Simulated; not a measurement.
Coupled-cluster run, C₂H₇ClO₂Si (`CO[Si](C)(O)Cl`).

```yaml
crystal:
  periodic: [false, false, false]
  atoms:
    - {symbol: C, position_ang: [-0.276078, 1.892237, -0.720680]}
    - {symbol: O, position_ang: [0.526109, 1.070822, 0.096660]}
    - {symbol: Si, position_ang: [0.126972, -0.393424, 0.686994]}
    - {symbol: C, position_ang: [0.043725, -1.725274, -0.582330]}
    - {symbol: O, position_ang: [1.242804, -0.810799, 1.793311]}
    - {symbol: Cl, position_ang: [-1.730457, -0.201153, 1.580206]}
    - {symbol: H, position_ang: [-1.252007, 2.076754, -0.261529]}
    - {symbol: H, position_ang: [-0.429659, 1.442680, -1.707576]}
    - {symbol: H, position_ang: [0.238256, 2.845222, -0.851391]}
    - {symbol: H, position_ang: [-0.240394, -2.673852, -0.122973]}
    - {symbol: H, position_ang: [-0.694672, -1.484723, -1.350017]}
    - {symbol: H, position_ang: [1.017933, -1.848130, -1.060964]}
    - {symbol: H, position_ang: [1.427469, -0.190353, 2.500298]}
basis:
  gaussian: {orbitals: def2-TZVPP}
correlation: {method: ccsd_t}
```

```sh
$ dft run in.yaml --threads 2 --pin off --events-out ev --progress --plain --max-ram 22528MiB --backend cuda --devices 0, --max-vram 18GiB
```

The program prints (abridged):

```
Functional definition: HF
1810 factors; integrals over basis functions are off by at most 1.0e-3 eV
mean field evaluation 1: about -26614.9472 eV, gradient 4.9e1 eV
mean field evaluation 2: about -26615.2860 eV, gradient 5.0e1 eV
mean field evaluation 4: about -26619.9991 eV, gradient 4.5e0 eV
mean field evaluation 8: about -26620.0730 eV, gradient 2.6e-1 eV
mean field -26620.07328131 eV, -978.2696493543 hartree, gradient 2.3e-6 eV, S^2 0.000000; 0 other end points of the search recorded, 0 dependent functions left out
14 core orbitals not correlated: weight in the atoms' cores, before any rotation towards them, 1.000 or more for the frozen orbitals, at most 0.000 for the correlated occupied ones
reference -26620.07328131 eV, -978.2696493543 hartree; 19, 19 occupied and 273, 273 virtual orbitals, 1810 factors
second order -30.82420956 eV of doubles, -0.00000000 eV of singles
cycle   1  -31.37369085 eV  change   -5.5e-1 eV  update   1.1e-1
cycle   2  -32.03604593 eV  change   -6.6e-1 eV  update   3.0e-2
cycle   3  -32.17875527 eV  change   -1.4e-1 eV  update   1.5e-2
cycle   4  -32.16646451 eV  change    1.2e-2 eV  update   3.0e-3
cycle   5  -32.16564321 eV  change    8.2e-4 eV  update   1.3e-3
cycle   6  -32.16621660 eV  change   -5.7e-4 eV  update   3.6e-4
cycle   7  -32.16601479 eV  change    2.0e-4 eV  update   1.4e-4
cycle   8  -32.16597744 eV  change    3.7e-5 eV  update   3.8e-5
perturbative correction -1.22331506 eV, -0.0449559992 hartree
Total energy: -26653.46257381 eV, -979.4966832216 hartree
```

Hardware: 2 threads of an AMD EPYC 7R13 on a shared host and a share of an NVIDIA H100 80 GB. Wall time 8.5 s, peak host memory 0.86 GiB.

Correlation energy per correlated electron: -0.879 eV. T1 diagnostic: 0.0104.
